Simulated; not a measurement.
Starting geometry of a relaxation: TiFCl3, start shape: square planar, trans Cl/Cl, Cl/F.

```xyz
5

Ti     0.0950     0.0000     0.0000
F      2.3856     0.0000     0.0000
Cl     0.0950     2.7656     0.0000
Cl    -2.6706     0.0000     0.0000
Cl     0.0950    -2.7656     0.0000
```
Charge 0, spin multiplicity 1.

### Question
Where does a relaxation with PBE0/def2-TZVP, restricted take it?

### Answer
After 8 energy evaluations the energy has fallen by 137.0 kcal/mol and the intended bonds are there, in a shape that is square planar, trans Cl/Cl, Cl/F. The end point (C2v): first-order saddle, 147i cm⁻¹. The lowest imaginary mode moves mainly F2. The symmetry of the start probably held the run here.
Followed downhill from there, the structure relaxes by a further 55.3 kcal/mol and now the bonds are those of the previous point, in a shape that is tetrahedral (now against before: Cl–Ti 2.17 against 2.23 Å; sorted bond angles differing by up to 71°). The end point (C3v): minimum.

Final geometry:
```xyz
5

Ti     0.0589     0.0000     0.0768
F      1.2975     0.0000     1.2864
Cl     0.2627     1.7723    -1.1535
Cl    -1.8818     0.0000     1.0411
Cl     0.2627    -1.7723    -1.1535
```

Bonds are judged by distance (1.2 times the sum of covalent radii, 1.32 for bridging hydrogen, 1.5 where pieces are held stiffly; atoms across a flat four-ring of two O, N, S or halogen bridges, and doubly bridged s-block atoms, are not joined).
